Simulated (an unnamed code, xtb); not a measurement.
Ranking isomers of C2H7ClSSi

3 gas-phase structures of C2H7ClSSi, from a drawn sample of its isomers (lower ones may exist). Each was relaxed with GFN2-xTB; where two conformers were screened, the lower at r2SCAN-D4/def2-SVP is listed:

A. `C[Si@@H](Cl)CS`, a singlet
B. `C[Si@@H](S)CCl`, a singlet
C. `C[Si](C)(S)Cl`, a singlet

Q: Estimate their order in r2SCAN-D4/def2-SVP energy at these geometries, lowest first.

A: Calculated order at r2SCAN-D4/def2-SVP: C (0.0), A (125.7), B (182.8) kJ/mol.

Energies above the lowest of each column, in kJ/mol; the last columns are at PBE-D3(BJ)/def2-SVP geometries:

```csv
structure,GFN2-xTB,HF/STO-3G,r2SCAN-D4/def2-SVP,PBE-D3(BJ)/def2-SVP,CCSD(T)/def2-SVP + ΔMP2/def2-TZVPP
C,0.0,0.0,0.0,0.0,0.0
A,72.1,97.3,125.7,119.5,120.8
B,120.3,176.8,182.8,176.3,180.5
```

Every level run on C puts it lowest or level with the lowest. Flexible structures stand in one conformer each, not always the lowest. ΔMP2 is the change of the MP2 energy from the smaller to the larger basis.

Programs: unnamed code, xtb 6.7.1.

Wall time of the runs with 12 atoms in the input: unnamed code (15 runs), 0.3 to 20 s each. They ran on 2 threads of AMD EPYC 7R43 (Zen 3). The times give a sense of scale. The hosts were shared with other jobs. The unnamed code was a development build.
